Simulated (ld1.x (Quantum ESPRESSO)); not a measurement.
## Scattering properties, TM potential for Hf

| Property | Result |
| --- | --- |
| Element | Hf |
| Generator | ld1.x (Quantum ESPRESSO) 7.5 |
| Type | norm-conserving Troullier–Martins (Kleinman–Bylander form) |
| Functional | PBE |
| Relativity | scalar-relativistic |
| Frozen core | [Kr] 4d10 |
| Valence charge | 26 |
| Reference configuration | 4f14 5s2 5p6 5d2 6s2 6p0 |
| Partial waves | 5s (bound): rc 1.95 bohr; 5p (bound): rc 2.20 bohr; 4f (bound): rc 0.65 bohr; 5d (bound): rc 2.00 bohr |
| Local potential | the d channel |
| Core correction | Bessel-smoothed model core inside 0.65 bohr |

Occupied shells without a wave of their own: 6s. They enter only through the test configuration that unscreens the potential, and ld1.x also counts them in the model core charge.

The phase is arctan(r·u′/u) with u = r·R(r), unwrapped; energies in Ry, scanned from -7 to 5 Ry. A pole is an energy at which the radial function vanishes at the test radius. The pseudo phase is shifted by a multiple of π to meet the all-electron one at the reference energy, and phase errors are pseudo minus all-electron; the curves can meet again beyond the range given. Levels narrower than the energy grid can be missing from the lists of poles.

| channel | radius (bohr) | reference energy (Ry) | poles, all-electron | poles, pseudo | unbroken range about the reference energy with phases within 0.05 rad | phase error 1 Ry above the reference energy (rad) |
| --- | --- | --- | --- | --- | --- | --- |
| s | 2.41 | -4.93 | -4.84, 3.99 | -4.84, 4.18 | below -0.6 | +0.001 |
| p | 2.41 | -2.61 | -2.34 | -3.92, -2.24 | -2.7 to -2.2 | +0.077 |
| d | 2.41 | -0.20 | 1.00 | 0.99 | below 3.8 | -0.001 |
| f | 2.41 | -1.24 | -1.21, 4.91 | -1.21 | -1.2 to 1.4 | +0.003 |

A Bessel basis up to 400 Ry misses an occupied level by 0.50 Ry, so cutoffs were not judged. Note: ghost state, extra bound levels that the all-electron valence spectrum of the same l lacks: p at -56.2 eV (other channels not judged). ld1.x takes every shell without a wave as core, so the model core holds the 6s electrons as well and exchange and correlation see them twice. This cancels in the reference configuration, but the file is broken for other ones, and its errors say nothing about a proper core correction.

Phases in the f channel:

| E (Ry) | all-electron | pseudo |
| --- | --- | --- |
| -7.00 | 1.424 | 1.424 |
| -6.48 | 1.419 | 1.419 |
| -5.96 | 1.413 | 1.413 |
| -5.44 | 1.407 | 1.407 |
| -4.92 | 1.400 | 1.400 |
| -4.40 | 1.392 | 1.392 |
| -3.88 | 1.382 | 1.382 |
| -3.36 | 1.371 | 1.371 |
| -2.84 | 1.357 | 1.358 |
| -2.32 | 1.340 | 1.340 |
| -1.80 | 1.312 | 1.313 |
| -1.28 | 0.895 | 0.908 |
| -0.76 | -1.839 | -1.837 |
| -0.24 | -1.890 | -1.887 |
| 0.28 | -1.954 | -1.948 |
| 0.80 | -2.056 | -2.041 |
| 1.32 | -2.251 | -2.210 |
| 1.84 | -2.721 | -2.587 |
| 2.36 | -3.646 | -3.395 |
| 2.88 | -4.231 | -4.085 |
| 3.40 | -4.467 | -4.382 |
| 3.92 | -4.587 | -4.524 |
| 4.44 | -4.662 | -4.608 |
| 4.96 | -4.717 | -4.664 |

The run behind this needed 4.7 s (wall time) on one thread (processor not recorded).
